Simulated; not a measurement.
Basis sets compared for C₂₂H₂₈, a nanocrystal cut from cubic diamond. Total charge 0; singlet. Geometry PBE-D4/def2-SVP. The program on 2 threads of AMD EPYC 7R13 on a shared host and a share (18 GiB) of an NVIDIA H100 80GB HBM3; times are rough, and most runs start from earlier orbitals.

Cartesian coordinates in Å:
```
C 1.110 1.948 1.540
C 0.469 -0.236 2.668
C 2.344 1.920 -0.645
C -0.053 2.660 -0.565
C -0.684 0.480 0.541
C -1.872 1.197 -1.568
C 0.542 0.451 -1.639
C -2.504 -0.959 -0.454
C 1.704 -0.261 0.463
C 1.068 -2.427 1.601
C -0.090 -1.703 -0.527
C -1.326 -1.680 1.678
C -1.277 -0.991 -2.643
C 1.286 2.664 0.191
C 0.655 0.494 1.328
C 0.011 -1.686 2.438
C 1.885 0.474 -0.881
C -0.530 1.220 -0.817
C -1.174 -0.977 0.318
C -2.336 -0.249 -1.808
C 0.061 -0.993 -1.888
C 1.242 -1.717 0.250
H 2.066 1.956 2.110
H 0.360 2.482 2.164
H -0.278 0.311 3.286
H 1.427 -0.220 3.234
H 3.323 1.928 -0.120
H 2.495 2.435 -1.619
H -0.826 3.207 0.019
H 0.050 3.191 -1.537
H -1.452 1.019 1.147
H -2.634 1.754 -0.978
H -1.762 1.734 -2.537
H 0.668 0.966 -2.620
H -3.279 -0.444 0.157
H -2.858 -2.003 -0.606
H 2.674 -0.262 1.011
H 2.038 -2.455 2.145
H 0.759 -3.483 1.439
H -0.423 -2.753 -0.698
H -2.107 -1.161 2.276
H -1.684 -2.721 1.518
H -1.155 -0.500 -3.632
H -1.605 -2.035 -2.839
H 1.614 3.711 0.364
H -0.119 -2.196 3.416
H 2.646 -0.069 -1.486
H -3.306 -0.244 -2.350
H 0.831 -1.529 -2.487
H 2.007 -2.249 -0.359
```

Single mean-field runs in def2-SVP, def2-TZVP are fitted with def2-universal-jkfit.

Binding counts from free atoms (C triplet, H doublet) in the same basis, without a counterpoise term.

```csv
level,functions,energy (Eh),HOMO (eV),LUMO (eV),binding per atom (eV),wall time
PBE-D4/def2-SVP,448,-853.6385,-5.87,0.37,4.98,3.8 s
PBE0-D4/def2-SVP,448,-853.7924,-7.09,1.22,4.93,5.5 s
```

Problem. Estimate the rows for PBE-D4/def2-TZVP, PBE0-D4/def2-TZVP (with forces).

Solution. 
```json
{"level": "PBE-D4/def2-TZVP", "functions": "850", "energy (Eh)": "-854.5017", "HOMO (eV)": "-5.87", "LUMO (eV)": "-0.11", "binding per atom (eV)": "4.90", "wall time": "6 s"}
{"level": "PBE0-D4/def2-TZVP (with forces)", "functions": "850", "energy (Eh)": "-854.6434", "HOMO (eV)": "-7.05", "LUMO (eV)": "0.68", "binding per atom (eV)": "4.84", "wall time": "9.5 s"}
```
